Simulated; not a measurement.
All-electron atom: Bh16+ in [Rn] 5f5. Method: scalar-relativistic Kohn-Sham, LDA (Slater exchange, VWN5 correlation), spin-polarised, spherical densities, finite nucleus; open shells are filled with parallel spins first (spin-orbit coupling, left out, can overturn this in heavy ions); Fermi nuclear charge, rms radius 5.97 fm (estimated from 0.836 A^(1/3) + 0.57 fm); computed with a radial shooting solver on a logarithmic mesh with Libxc functionals.

Radial electron density D(r) = 4 pi r^2 rho(r):

```
   r/bohr * D(r) (the largest magnitude, 218, reaches the edge; | marks zero)
0.0005426 |      *
0.0007179 |        *
0.0009499 |           *
 0.001257 |               *
 0.001663 |                    *
   0.0022 |                          *
 0.002911 |                                *
 0.003883 |                                     *
 0.005138 |                                        *
 0.006798 |                                        *
 0.008995 |                                      *
   0.0119 |                                   *
  0.01575 |                                   *
  0.02083 |                                          *
  0.02779 |                                                    *
  0.03677 |                                                      *
  0.04865 |                                              *
  0.06437 |                                            *
  0.08517 |                                                    *
   0.1127 |                                                  *
   0.1491 |                                     *
   0.1989 |                                       *
   0.2631 |                                      *
   0.3482 |                     *
   0.4606 |               *
   0.6095 |            *
   0.8064 |       *
    1.067 |   *
    1.423 |*
    1.883 *
    2.491 *
```

D(r) has 4 maxima, at r = 0.00603, 0.0334, 0.0960, 0.230 bohr, and minima at 0.0133, 0.0594, 0.165 bohr, inside which lie 1.79, 10.60, 30.15 electrons.

The calculation behind this needed 0.31 s of wall time on one thread (processor not recorded).
